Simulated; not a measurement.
Values are calculated unless marked as measured or tabulated.
All-electron atom: No63+ in [Kr] 4d3. Level of theory: scalar-relativistic Kohn-Sham, Wu-Cohen GGA, spin-polarised, spherical densities, point nucleus; open shells are filled with parallel spins first (spin-orbit coupling, left out, can overturn this in heavy ions) (a radial shooting solver on a logarithmic mesh with Libxc functionals).

Unscreened Slater integrals over Kohn-Sham orbitals (hartree). They are taken over the spin-up orbitals. Empty in this configuration: 4f.

integral     value
F0(4d,4d)   3.3884
F2(4d,4d)   1.7164
F4(4d,4d)   1.1717
F0(4d,4p)   3.3690
F2(4d,4p)   1.7114
G1(4d,4p)   2.1163
G3(4d,4p)   1.3605
F0(4d,4s)   3.4754
G2(4d,4s)   1.7214
F0(4d,3d)   4.3166
F2(4d,3d)   1.3280
F4(4d,3d)  0.67736
G0(4d,3d)  0.41609
G2(4d,3d)  0.54228
G4(4d,3d)  0.43082
F0(4d,4f)   3.5131
F2(4d,4f)   1.7390
F4(4d,4f)   1.1259
G1(4d,4f)   1.6596
G3(4d,4f)   1.1855
G5(4d,4f)  0.88384
F0(4p,4p)   3.3617
F2(4p,4p)   1.7358
F0(4p,4s)   3.4636
G1(4p,4s)   2.2847
F0(4p,3d)   4.2446
F2(4p,3d)   1.2551
G1(4p,3d)  0.40408
G3(4p,3d)  0.41288
F0(4p,4f)   3.4960
F2(4p,4f)   1.7476
G2(4p,4f)   1.3013
G4(4p,4f)  0.97878
F0(4s,4s)   3.5819
F0(4s,3d)   4.4493
G2(4s,3d)  0.45648
F0(4s,4f)   3.6299
G3(4s,4f)   1.2631
F0(3d,3d)   7.5923
F2(3d,3d)   3.8946
F4(3d,3d)   2.5121
F0(3d,4f)   4.5665
F2(3d,4f)   1.6558
F4(3d,4f)  0.92122
G1(3d,4f)   1.5677
G3(3d,4f)  0.93787
G5(3d,4f)  0.65343
F0(4f,4f)   3.7467
F2(4f,4f)   2.0449
F4(4f,4f)   1.3511
F6(4f,4f)  0.99435

Derived for the open shells (J is the average intra-shell exchange parameter used in DFT+U). 4d: Racah B = F2/49 - 5 F4/441 = 0.02174 hartree, C = 35 F4/441 = 0.09299 hartree, C/B = 4.28, F4/F2 = 0.683, J = (F2 + F4)/14 = 0.2063 hartree.

Timing: the calculation behind this took 0.19 s of wall time on one thread (processor not recorded).
